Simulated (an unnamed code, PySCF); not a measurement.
FNa, charge -1, doublet, at the geometry of the source list (a state made from the parent by changing its charge; the spin is typed, not shown lowest) (a gas-phase anion, which may not be bound at this level). Base run: CASSCF(3,3)/def2-SVP in PySCF.

Input for PySCF:
```python
from pyscf import gto, scf, mcscf
import numpy

mol = gto.Mole()
mol.atom = '''
    Na   -0.44770000   -0.40690000   -0.63410000
    F     0.44770000    0.40690000    0.63410000
'''
mol.basis = 'def2-svp'
mol.charge = -1
mol.spin = 1
mol.verbose = 4
mol.build()

mf = scf.ROHF(mol)
mf.kernel()
mc = mcscf.CASSCF(mf, 3, 3)
mc.fix_spin_(ss=0.75)
mc.kernel()
occ = numpy.linalg.eigvalsh(mc.fcisolver.make_rdm1(mc.ci, mc.ncas, mc.nelecas))[::-1]
ss = mc.fcisolver.spin_square(mc.ci, mc.ncas, mc.nelecas)[0]
print('natural occupations', occ.round(4), ' <S^2>', round(ss, 4))
```

Programs used: unnamed code, PySCF; a row that names a program was run with it.

Variants of this job, named by their change:

```csv
change,ΔE vs base (kcal/mol),natural occupations,<S^2> of the state,outcome
base,0.000,1.99 1.00 0.01,0.75,converged
correction = SC-NEVPT2,[?],1.99 1.00 0.01,0.75,converged
solver = newton,-0.522,1.99 1.00 0.01,0.75,converged
"active space = 5 electrons, 4 orbitals",-0.064,2.00 1.99 1.00 0.01,0.75,converged
code = unnamed,-0.519,-,-,converged
conv_tol = 1e-5,8.42,2.00 1.00 0.00,0.75,converged
"code = unnamed; correction = SC-NEVPT2, all electrons",[?],-,-,converged
orbitals = fixed (CASCI),8.42,2.00 1.00 0.00,0.75,converged
fix_spin_ = off,0.000,1.99 1.00 0.01,0.75,converged
"active space = 7 electrons, 8 orbitals",[?],[?],0.75,converged
"active space = 7 electrons, 6 orbitals",-,-,-,not converged
```

Question: What belongs in the gaps?

Answer: 
- correction = SC-NEVPT2, ΔE vs base (kcal/mol): -121.8
- code = unnamed; correction = SC-NEVPT2, all electrons, ΔE vs base (kcal/mol): -119.5
- active space = 7 electrons, 8 orbitals, ΔE vs base (kcal/mol): -51.68
- active space = 7 electrons, 8 orbitals, natural occupations: 1.98 1.98 1.98 1.00 0.02 0.02 0.02 0.00

Active orbitals are taken around the Fermi level unless the row says otherwise; CASSCF can end in different local minima, and two programs can end on different orbitals. State-averaged rows give the lowest state.

Open shells are given as the SCF converged; they aren't shown to be the lowest states, and a large step between rows can be another state.

A gas-phase anion may not be bound at this level; its values then depend on the basis.
